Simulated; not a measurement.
Input and output for (Et2Ga-mu-NMe2)2 (C12H32Ga2N2).

```yaml
crystal:
  periodic: [false, false, false]
  atoms:
    - {symbol: Ga, position_ang: [-0.912745, -0.671814, -0.888025]}
    - {symbol: C, position_ang: [-0.538039, -1.643887, -2.581044]}
    - {symbol: C, position_ang: [-1.299940, -1.074370, -3.783452]}
    - {symbol: C, position_ang: [-2.780834, -0.285016, -0.331282]}
    - {symbol: C, position_ang: [-3.700701, -1.510170, -0.390970]}
    - {symbol: N, position_ang: [0.168762, -1.456488, 0.650869]}
    - {symbol: C, position_ang: [1.163661, -2.438246, 0.210039]}
    - {symbol: C, position_ang: [-0.635571, -2.020482, 1.737162]}
    - {symbol: Ga, position_ang: [0.975653, 0.372384, 1.067961]}
    - {symbol: C, position_ang: [2.961782, 0.284598, 0.991478]}
    - {symbol: C, position_ang: [3.672047, 1.634269, 1.149124]}
    - {symbol: C, position_ang: [-0.053686, 1.168042, 2.573078]}
    - {symbol: C, position_ang: [0.365694, 2.583301, 2.986587]}
    - {symbol: N, position_ang: [0.211612, 1.023368, -0.714253]}
    - {symbol: C, position_ang: [-0.576506, 2.255267, -0.631196]}
    - {symbol: C, position_ang: [1.217274, 1.148996, -1.772206]}
    - {symbol: H, position_ang: [0.546289, -1.662373, -2.791974]}
    - {symbol: H, position_ang: [-0.822593, -2.702230, -2.427435]}
    - {symbol: H, position_ang: [-1.124346, -1.649169, -4.710554]}
    - {symbol: H, position_ang: [-2.389531, -1.068906, -3.609532]}
    - {symbol: H, position_ang: [-1.010248, -0.030621, -3.995801]}
    - {symbol: H, position_ang: [-3.168039, 0.502857, -1.004841]}
    - {symbol: H, position_ang: [-2.802951, 0.161554, 0.679827]}
    - {symbol: H, position_ang: [-3.706672, -1.964785, -1.396433]}
    - {symbol: H, position_ang: [-3.378821, -2.298949, 0.310159]}
    - {symbol: H, position_ang: [-4.749175, -1.268408, -0.140568]}
    - {symbol: H, position_ang: [1.850425, -2.716044, 1.032433]}
    - {symbol: H, position_ang: [1.771817, -2.032181, -0.611859]}
    - {symbol: H, position_ang: [0.681565, -3.365404, -0.154482]}
    - {symbol: H, position_ang: [-0.011696, -2.264171, 2.618947]}
    - {symbol: H, position_ang: [-1.408803, -1.306599, 2.055612]}
    - {symbol: H, position_ang: [-1.139571, -2.954063, 1.421335]}
    - {symbol: H, position_ang: [3.296506, -0.406004, 1.788557]}
    - {symbol: H, position_ang: [3.273713, -0.194544, 0.045843]}
    - {symbol: H, position_ang: [3.442218, 2.105700, 2.118608]}
    - {symbol: H, position_ang: [4.771443, 1.542672, 1.088862]}
    - {symbol: H, position_ang: [3.369341, 2.354144, 0.369171]}
    - {symbol: H, position_ang: [0.051769, 0.484903, 3.437014]}
    - {symbol: H, position_ang: [-1.131122, 1.150671, 2.323703]}
    - {symbol: H, position_ang: [0.267698, 3.303133, 2.156197]}
    - {symbol: H, position_ang: [-0.239911, 2.975822, 3.823076]}
    - {symbol: H, position_ang: [1.418765, 2.615851, 3.311138]}
    - {symbol: H, position_ang: [0.066913, 3.132153, -0.424916]}
    - {symbol: H, position_ang: [-1.322322, 2.182651, 0.173505]}
    - {symbol: H, position_ang: [-1.115400, 2.455763, -1.577501]}
    - {symbol: H, position_ang: [0.746968, 1.324655, -2.758659]}
    - {symbol: H, position_ang: [1.818910, 0.231460, -1.847431]}
    - {symbol: H, position_ang: [1.908381, 1.990699, -1.575881]}
basis:
  gaussian: {orbitals: def2-SVPD, fitting: {mean_field: def2-universal-jkfit}, final_grid: {core_spheres: 20, valence_spheres: 16, degree: 47}, nuclear_model: gaussian, point_charges: [{charge: 0.50, position_ang: [8.402, -0.254, -0.348]}]}
magnetization: {spin_polarized: true, initial_magnetization: 0}
hamiltonian: {xc: {name: HSE06}}
scf: {omitted_lower_state_checks: [starts]}
output: {forces: true}
```

```sh
$ dft run in.yaml --threads 2 --pin off --events-out ev --progress --plain --max-ram 32768MiB --backend cuda --devices 0, --max-vram 18GiB
```

It prints (some lines left out):

```
Functional definition: HSE06
2162 factors; integrals over basis functions are off by at most 2.4e-1 eV
2162 factors; integrals over basis functions are off by at most 1.8e-7 eV
mean field evaluation 1: about -120611.5205 eV, gradient 8.7e1 eV
mean field evaluation 2: about -120583.4658 eV, gradient 1.1e2 eV
mean field evaluation 4: about -120646.4014 eV, gradient 6.6e0 eV
mean field evaluation 8: about -120646.5742 eV, gradient 4.6e-1 eV
mean field evaluation 16: about -120646.5751 eV, gradient 1.3e-4 eV
mean field -120646.57514161 eV, -4433.6798592685 hartree, gradient 3.1e-5 eV, S^2 0.000000; 0 other end points of the search recorded, 0 dependent functions left out
reference -120646.57523473 eV, -4433.6798626904 hartree; 90, 90 occupied and 522, 522 virtual orbitals, 2162 factors
Total energy: -120646.57523473 eV, -4433.6798626904 hartree
Atom 0 force    -0.040104    -0.002923     0.013753 eV/Å
Atom 1 force     0.013833    -0.100412    -0.123871 eV/Å
Atom 2 force    -0.003331     0.003981    -0.024305 eV/Å
Atom 3 force    -0.135059     0.040334     0.034141 eV/Å
Atom 4 force    -0.017441    -0.012616    -0.001025 eV/Å
Atom 5 force     0.124622    -0.242098     0.112476 eV/Å
Atom 6 force    -0.059109     0.043081     0.011532 eV/Å
Atom 7 force     0.017661     0.016420    -0.016427 eV/Å
Atom 8 force    -0.241695    -0.035899    -0.070465 eV/Å
Atom 9 force     0.262308    -0.014214     0.033213 eV/Å
Atom 10 force    -0.056668     0.000005    -0.009999 eV/Å
Atom 11 force    -0.030702     0.050646     0.137024 eV/Å
Atom 12 force    -0.007805     0.023266     0.004989 eV/Å
Atom 13 force     0.138237     0.218813    -0.146003 eV/Å
Atom 14 force     0.006636    -0.025202     0.000714 eV/Å
Atom 15 force    -0.056994    -0.003233     0.037248 eV/Å
Atom 16 force    -0.101058    -0.001322    -0.006987 eV/Å
Atom 17 force     0.026251     0.107074    -0.034879 eV/Å
Atom 18 force    -0.009684     0.049091     0.108962 eV/Å
Atom 19 force     0.098823    -0.008176    -0.016563 eV/Å
Atom 20 force    -0.021514    -0.087463     0.010446 eV/Å
Atom 21 force     0.020333    -0.085457     0.074849 eV/Å
Atom 22 force    -0.018060    -0.053606    -0.099857 eV/Å
Atom 23 force    -0.007924     0.046529     0.085440 eV/Å
Atom 24 force    -0.035811     0.067768    -0.054964 eV/Å
Atom 25 force     0.115740    -0.002930    -0.022109 eV/Å
Atom 26 force    -0.082051     0.021882    -0.068087 eV/Å
Atom 27 force    -0.062251    -0.055392     0.070764 eV/Å
Atom 28 force     0.053899     0.108727     0.045711 eV/Å
Atom 29 force    -0.058331     0.022832    -0.097972 eV/Å
Atom 30 force     0.084031    -0.089101    -0.027456 eV/Å
Atom 31 force     0.063320     0.105123     0.024375 eV/Å
Atom 32 force    -0.030062     0.073203    -0.058697 eV/Å
Atom 33 force    -0.033475     0.050399     0.063380 eV/Å
Atom 34 force     0.035647    -0.046315    -0.091310 eV/Å
Atom 35 force    -0.041590     0.015579     0.019055 eV/Å
Atom 36 force     0.039254    -0.070352     0.071291 eV/Å
Atom 37 force    -0.018061     0.084884    -0.070605 eV/Å
Atom 38 force     0.122309     0.014899     0.025794 eV/Å
Atom 39 force    -0.001114    -0.062537     0.079260 eV/Å
Atom 40 force     0.054671    -0.059342    -0.085414 eV/Å
Atom 41 force    -0.086609    -0.000853    -0.011556 eV/Å
Atom 42 force    -0.062753    -0.096430    -0.028156 eV/Å
Atom 43 force     0.078041     0.016488    -0.100528 eV/Å
Atom 44 force     0.069637    -0.032147     0.104779 eV/Å
Atom 45 force     0.054379    -0.016414     0.120222 eV/Å
Atom 46 force    -0.063564     0.088626    -0.008918 eV/Å
Atom 47 force    -0.082602    -0.070465    -0.020092 eV/Å
Dipole moment:    -0.141883    -0.059545    -0.016731 e Å
Checks for a lower state left out: starts
```

It took 26 s on 2 threads of AMD EPYC 7R13 on a shared host and a share (18 GiB) of an NVIDIA H100 80GB HBM3, peak host memory 1.6 GiB.

HSE06 is defined as in plane-wave codes, on full-range PBE exchange.
